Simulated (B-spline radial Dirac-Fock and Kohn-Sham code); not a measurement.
Core and valence levels of Ds⁸⁹⁺

System: darmstadtium as Ds⁸⁹⁺, [Ar] 3d3 (predicted ground configuration); nuclear rms radius 6.0522 fm (A = 282).

Input of the calculation (task.json; shells as n, l, electrons):

```json
{"items": [{
  "Z": 110,
  "q": 89,
  "cfg": [[1, 0, 2], [2, 0, 2], [2, 1, 6], [3, 0, 2], [3, 1, 6], [3, 2, 3]],
  "A": 282,
  "rrms": 6.0522,
  "do": ["binding"]
}]}
```

Run with: `python xray_run.py task.json out`

These are calculated numbers from a radial atomic solver; the model is Dirac-Fock ΔSCF + Breit + QED. Correlation and solid-state effects are left out. Energies are counted from the vacuum level.

All terms are in eV, carry their sign (relaxation lowers the binding energy) and add up to the binding energy; ⟨r⟩ is the mean radius of the orbital in the initial state.

| subshell | −ε (Koopmans) | relaxation | Gaunt | retardation | self-energy | vacuum polarisation | binding energy | ⟨r⟩ (bohr) |
| --- | --- | --- | --- | --- | --- | --- | --- | --- |
| K (1s) | 191613.7 | -57.66 | -1014.22 | 97.28 | -748.23 | 252.55 | 190143.4 | 0.010 |
| L1 (2s) | 45255.3 | -14.96 | -137.94 | 11.54 | -143.39 | 48.55 | 45019.1 | 0.041 |
| L2 (2p1/2) | 44267.1 | -20.49 | -222.29 | 13.60 | -30.54 | 11.50 | 44018.9 | 0.032 |
| L3 (2p3/2) | 34358.4 | -12.83 | -119.32 | 31.16 | -13.79 | -1.08 | 34242.5 | 0.045 |
| M1 (3s) | 17308.3 | -2.11 | -34.94 | 3.72 | -36.22 | 12.74 | 17251.5 | 0.106 |
| M2 (3p1/2) | 16886.7 | -2.84 | -54.01 | 3.50 | -9.16 | 3.49 | 16827.6 | 0.098 |
| M3 (3p3/2) | 14257.3 | -1.68 | -30.01 | 8.83 | -4.94 | -0.29 | 14229.2 | 0.118 |
| M4,5 (3d) | 13474.4 | -2.21 | -17.69 | 3.35 | 0.37 | -0.31 | 13457.9 | 0.105 |

For the deepest level, K (1s), the Breit terms make up -0.482 % of the binding energy, QED -0.261 % and orbital relaxation -0.030 %.

Going to the tabulated ground configuration of the next ion removes an electron from M4,5 (3d), computed at 13457.9 eV. NIST lists 13700 ± 300 eV as the ionisation energy of this species (theoretical), +242.10 eV from the computed value, within the stated uncertainty.
